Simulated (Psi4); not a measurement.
The aim was a calculation of HGa, charge -1, doublet, geometry from GFN2-xTB (such geometries of metal compounds can be far from the true shape) (a state made from the parent by changing its charge; the spin is typed, not shown lowest) (a gas-phase anion, which may not be bound at this level) with HF/pcseg-1 in Psi4.

The Psi4 input:
```
memory 2 GB

molecule mol {
-1 2
  Ga   -0.000000   -0.000000   -0.040409
  H     0.000000    0.000000    1.252665
}

set basis psceg-1
set reference uhf

energy('scf')
print_variables()
```

It wrote (shortened):

```
Traceback (most recent call last):
  File "psi4", line 375, in <module>
  File "<string>", line 23, in <module>
  File "site-packages/psi4/driver/driver.py", line 533, in energy
  File "site-packages/psi4/driver/procrouting/proc.py", line 2760, in run_scf
  File "site-packages/psi4/driver/procrouting/proc.py", line 1934, in scf_helper
  File "site-packages/psi4/driver/p4util/python_helpers.py", line 229, in _core_wavefunction_build
  File "site-packages/psi4/driver/p4util/python_helpers.py", line 169, in _pybuild_basis
  File "site-packages/psi4/driver/qcdb/libmintsbasisset.py", line 722, in pyconstruct
  File "site-packages/psi4/driver/qcdb/libmintsbasisset.py", line 976, in construct

psi4.driver.qcdb.exceptions.BasisSetNotFound: BasisSet::construct: Unable to find a basis set for atom 1 for key BASIS among:
  Shell Entries: ['GA']
  Basis Sets: [('PSCEG-1', 'PSCEG-1', None)]
  File Path: tmppryyrifk, tmppryyrifk, basis
  Input Blocks:

Printing out the relevant lines from the Psithon --> Python processed input file:
      H     0.000000    0.000000    1.252665
    ""","mol")
    core.IO.set_default_namespace("mol")
    core.set_global_option("BASIS", "psceg-1")
    core.set_global_option("REFERENCE", "uhf")
--> energy('scf')
    print_variables()

!----------------------------------------------------------------------------------!
!                                                                                  !
!  BasisSet::construct: Unable to find a basis set for atom 1 for key BASIS among: !
!   Shell Entries: ['GA']                                                          !
!   Basis Sets: [('PSCEG-1', 'PSCEG-1', None)]                                     !
!   File Path: tmppryyrifk,      !
!     tmppryyrifk,               !
!     basis                                          !
!   Input Blocks:                                                                  !
!                                                                                  !
!----------------------------------------------------------------------------------!

QcdbException BasisSetNotFound: BasisSet::construct: Unable to find a basis set for atom 1 for key BASIS among:
  Shell Entries: ['GA']
  Basis Sets: [('PSCEG-1', 'PSCEG-1', None)]
  File Path: tmppryyrifk, tmppryyrifk, basis
  Input Blocks:
```

Q: Diagnose this run.

A: The basis name is misspelt as psceg-1. The program stops before any SCF cycle: `psi4.driver.qcdb.exceptions.BasisSetNotFound: BasisSet::construct: Unable to find a basis set for atom 1 for key BASIS among:`. Mend: type pcseg-1.
```diff
-set basis psceg-1
+set basis pcseg-1
 set reference uhf
```
The mended run converges to -1923.47046 Eh.
